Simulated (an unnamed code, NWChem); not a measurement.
**How basis sets differ on CH3F3Si (SMILES C[Si](F)(F)F)**

The species is CH3F3Si (8 atoms), meant as a singlet with charge 0. SMILES: `C[Si](F)(F)F`. The coordinates come from a PBE0-D4/def2-TZVP relaxation.

Quantity: the vertical ionisation energy (to the doublet cation), in eV. The values are calculated.

| level | kind | program | value (eV) | CPU time (all runs) |
| --- | --- | --- | --- | --- |
| B3LYP/6-31++G** (spherical functions) | global hybrid | NWChem | 12.98 | – |
| B3LYP/6-31+G* (spherical functions) | global hybrid | NWChem | 12.98 | – |
| B3LYP/6-31G* (spherical functions) | global hybrid | NWChem | 12.70 | – |
| B3LYP/6-31G* (Cartesian functions) | global hybrid | unnamed code | 12.70 | 24 s |
| B3LYP/6-311+G** | global hybrid | NWChem | 13.07 | – |

The values span 12.70 to 13.07 eV. Times are those of the runs behind each value, whatever else they computed, on shared processors of several kinds: orders of magnitude only.
